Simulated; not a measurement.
Coupled-cluster diagnostics for cis-NiCl2(SeMe2)2 (C4H12Cl2NiSe2).

Geometry of the singlet (PBE-D4/def2-SVP):

```xyz
21

Ni    0.262   -0.777   -0.054
Cl    1.369   -2.136    1.261
Cl    0.142   -2.350   -1.574
Se   -0.865    0.694   -1.444
C    -2.427   -0.327   -2.050
C     0.149    0.575   -3.120
H    -2.063   -1.341   -2.308
H    -2.887    0.200   -2.907
H    -3.134   -0.368   -1.201
H     0.319   -0.502   -3.313
H    -0.426    1.075   -3.923
H     1.109    1.098   -2.952
Se    0.331    0.891    1.555
C     2.217    0.952    2.094
C    -0.336   -0.023    3.158
H     2.549   -0.099    2.210
H     2.301    1.538    3.028
H     2.770    1.450    1.277
H     0.187   -0.999    3.209
H    -0.146    0.617    4.040
H    -1.423   -0.168    3.016
```

Correlated methods freeze 37 core orbitals; core or outer-core shells of Ni, Se are correlated, in sets that lack core-valence functions. At PBE0-D4/def2-TZVP a triplet of charge 0 lies 0.82 eV below the restricted singlet, each at its own geometry.

(1) Estimate the CCSD(T) correlation energy, the shares of MP2 and (T), T1 and the reference's ⟨S²⟩ for: charge 0, singlet, own geometry in def2-SVP; and the rough time on 2 threads of AMD EPYC 7R13 on a shared host and a share (18 GiB) of an NVIDIA H100 80GB HBM3.

## Answers

(1) 
```tsv
state	basis	correlation (eV)	MP2 share (%)	(T) share (%)	T1	⟨S²⟩ (pure)	wall time	remarks
charge 0, singlet, own geometry	def2-SVP	-51.871	91.9	3.4	0.029	0.00 (0.00)	12 s	restricted SCF unstable
```
Customary marks for T1 are 0.02 (closed shells), 0.045 (open shells) and about 0.05 (3d metals). T1 exceeds 0.02 in 1 of 1 rows and 0.045 in 0; the higher it lies, the less the single-reference result can be trusted.
